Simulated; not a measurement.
Consider the formal loss of a carbene: `[SiH3]C[O][ZnH]` → `[CH2]` (triplet) + `[SiH3][O][ZnH]`.

Program: an electronic-structure code. Geometries: PBE0-D4/def2-TZVP. ΔE: electronic, gas phase. CBS: MP2 limit from def2 TZ/QZ plus the TZ coupled-cluster correction, frozen cores. This one scheme is used for every species. DFT in def2-TZVPP. Triplets are unrestricted, without spin–orbit coupling. Scalar relativity is left out up to krypton. One conformer a species, not always the lowest.

CCSD(T)/CBS gives +242.5 kJ/mol.

Question: Another level gave +235.0 kJ/mol. Which?
A. PBE0-D4/def2-TZVPP
B. r2SCAN-D4/def2-TZVPP
C. MP2/def2-TZVPP
D. PBE/def2-TZVPP

Answer: C. MP2/def2-TZVPP 235.0, PBE0-D4 254.6, PBE 268.3, r2SCAN-D4 230.4 kJ/mol.

Largest T1 diagnostic among the species: 0.017.

From PBE to PBE0 (25 % exact exchange), in def2-TZVPP and without D4, ΔE moves by −20.3 kJ/mol. In def2-TZVPP, CCSD(T) changes the Hartree–Fock value by +157.6 kJ/mol (the triples alone add +15.7 kJ/mol) and MP2 by +161.1 kJ/mol. The D4 term adds +12.6 kJ/mol with B3LYP and +6.7 kJ/mol with PBE0; it sums over pairs of atoms, weighted by their polarisabilities, and B3LYP, whose exchange is more repulsive, gets the larger term.

B3LYP here is the variant with VWN-RPA as its local correlation; programs differ in this.

Wall times of runs on species here (3 to 10 atoms): CCSD(T)/def2-TZVPP single point, 1 s on 2 threads; PBE0-D4/def2-TZVP relaxation (3 runs), 2.4 to 34 s each on 2 to 4 threads. They ran on AMD EPYC 7R13 or Arm Neoverse V1 (where recorded). Some hosts were shared, and the program was a development build.
